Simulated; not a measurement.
Species: Ru4+. Configuration: [Kr] 4d4 (the NIST ground configuration).

All-electron calculation, Dirac Kohn-Sham, PBE, spin-unpolarised, spherical densities, finite nucleus; open shells fill j = l - 1/2 first; Fermi nuclear charge, rms radius 4.4809 fm. Program: a radial shooting solver on a logarithmic mesh with Libxc functionals.

Energy parts (eV):
| part | energy |
|---|---|
| total | -123207.933 |
| kinetic | 128218.444 |
| electron-nucleus | -295996.910 |
| Hartree | 48163.047 |
| exchange-correlation | -3592.513 |

Orbitals (lengths in bohr, moments of r in powers of bohr):
| orbital | occ. | eigenvalue (eV) | <1/r> | <r> |
|---|---|---|---|---|
| 1s1/2 | 2 | -21977.63 | 45.88 | 0.03344 |
| 2s1/2 | 2 | -3204.485 | 10.49 | 0.1453 |
| 2p1/2 | 2 | -2964.971 | 10.47 | 0.1236 |
| 2p3/2 | 4 | -2834.055 | 9.920 | 0.1284 |
| 3s1/2 | 2 | -607.3866 | 3.626 | 0.4023 |
| 3p1/2 | 2 | -514.4854 | 3.528 | 0.3955 |
| 3p3/2 | 4 | -492.2545 | 3.395 | 0.4061 |
| 3d3/2 | 4 | -327.8984 | 3.218 | 0.3818 |
| 3d5/2 | 6 | -323.5645 | 3.183 | 0.3853 |
| 4s1/2 | 2 | -126.8786 | 1.370 | 1.004 |
| 4p1/2 | 2 | -98.6870 | 1.259 | 1.077 |
| 4p3/2 | 4 | -95.1064 | 1.221 | 1.104 |
| 4d3/2 | 4 | -52.0370 | 0.9640 | 1.365 |
| 4d5/2 | 0 | -51.5793 | 0.9556 | 1.375 |

The highest occupied level is 4d3/2 at -52.037 eV. The density falls to 0.001 e/bohr^3 at r = 3.01 bohr. The electron density at the nucleus is 1.101e+05 e/bohr^3. Summed over all electrons, <r^2> = 22.60 bohr^2, which gives a Langevin (diamagnetic) susceptibility term of -17.9 x 10^-6 cm^3/mol.

Run time: the calculation behind this took 0.12 s (wall time) on one thread (processor not recorded).
